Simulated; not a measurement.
Species: Np. Configuration: [Rn] 5f4 6d1 7s2 (the NIST ground configuration).

Calculated with a radial shooting solver on a logarithmic mesh with Libxc functionals: scalar-relativistic Kohn-Sham, exchange-only LDA, spin-polarised, spherical densities, point nucleus; open shells are filled with parallel spins first (spin-orbit coupling, left out, can overturn this in heavy ions).

Energy parts (eV):
part                   energy
total              -782144.32
kinetic             925471.57
electron-nucleus  -1985741.62
Hartree             290566.01
exchange            -12440.28

Orbitals (lengths in bohr, moments of r in powers of bohr; r(90%) holds 90 % of the orbital's charge):
| orbital | occ. | eigenvalue (eV) | r(90%) | <1/r> | <r^4> |
|---|---|---|---|---|---|
| 1s down | 1 | -119138.7 | 0.0249 | 125.4 | 1.844e-07 |
| 1s up | 1 | -119138.7 | 0.0249 | 125.4 | 1.844e-07 |
| 2s up | 1 | -22368.23 | 0.0881 | 29.55 | 0.00002514 |
| 2s down | 1 | -22368.20 | 0.0881 | 29.55 | 0.00002514 |
| 2p up | 3 | -18505.00 | 0.0863 | 24.48 | 0.00002319 |
| 2p down | 3 | -18504.97 | 0.0863 | 24.48 | 0.00002318 |
| 3s up | 1 | -5666.881 | 0.214 | 10.87 | 0.0008873 |
| 3s down | 1 | -5666.506 | 0.214 | 10.87 | 0.0008872 |
| 3p up | 3 | -4598.196 | 0.224 | 9.454 | 0.001068 |
| 3p down | 3 | -4597.809 | 0.224 | 9.454 | 0.001068 |
| 3d up | 5 | -3688.840 | 0.211 | 8.763 | 0.0008255 |
| 3d down | 5 | -3688.526 | 0.211 | 8.763 | 0.0008254 |
| 4s up | 1 | -1452.214 | 0.450 | 4.749 | 0.01786 |
| 4s down | 1 | -1451.922 | 0.450 | 4.749 | 0.01786 |
| 4p up | 3 | -1103.453 | 0.490 | 4.161 | 0.02499 |
| 4p down | 3 | -1103.182 | 0.490 | 4.160 | 0.02498 |
| 4d up | 5 | -758.8647 | 0.521 | 3.759 | 0.03131 |
| 4d down | 5 | -758.5661 | 0.521 | 3.759 | 0.03128 |
| 4f up | 7 | -395.3263 | 0.538 | 3.417 | 0.03549 |
| 4f down | 7 | -394.9094 | 0.538 | 3.418 | 0.03538 |
| 5s up | 1 | -325.0247 | 0.921 | 2.151 | 0.3178 |
| 5s down | 1 | -323.6006 | 0.919 | 2.156 | 0.3155 |
| 5p up | 3 | -216.4614 | 1.05 | 1.850 | 0.5284 |
| 5p down | 3 | -214.6242 | 1.04 | 1.855 | 0.5236 |
| 5d up | 5 | -104.0843 | 1.26 | 1.535 | 1.082 |
| 5d down | 5 | -101.8057 | 1.25 | 1.541 | 1.071 |
| 6s up | 1 | -49.9609 | 2.04 | 0.9211 | 7.575 |
| 6s down | 1 | -47.3008 | 2.05 | 0.9174 | 7.720 |
| 6p up | 3 | -23.8463 | 2.57 | 0.7276 | 19.20 |
| 6p down | 3 | -21.5177 | 2.60 | 0.7198 | 20.23 |
| 5f up | 4 | -4.1207 | 2.30 | 0.9579 | 15.41 |
| 7s up | 1 | -3.9977 | 5.81 | 0.3172 | 493.7 |
| 7s down | 1 | -3.0728 | 6.33 | 0.2952 | 692.0 |
| 6d up | 1 | -1.9926 | 5.11 | 0.4076 | 315.7 |
| 5f down | 0 | -1.5900 | 2.42 | 0.9434 | 23.53 |
| 6d down | 0 | -0.7088 | 6.47 | 0.3555 | 903.2 |

The highest occupied level is 6d up at -1.993 eV. Spin moment in Bohr magnetons: 5. For comparison, the ionisation energy in NIST's Atomic Spectra Database is 6.266 eV (measured). In exact Kohn-Sham theory the highest level is minus the ionisation energy, but local and semilocal functionals leave it too shallow, through self-interaction and a potential that decays too fast; potentials with the right tail come closer.

The calculation behind this took 0.4 s of wall time on one thread (processor not recorded).
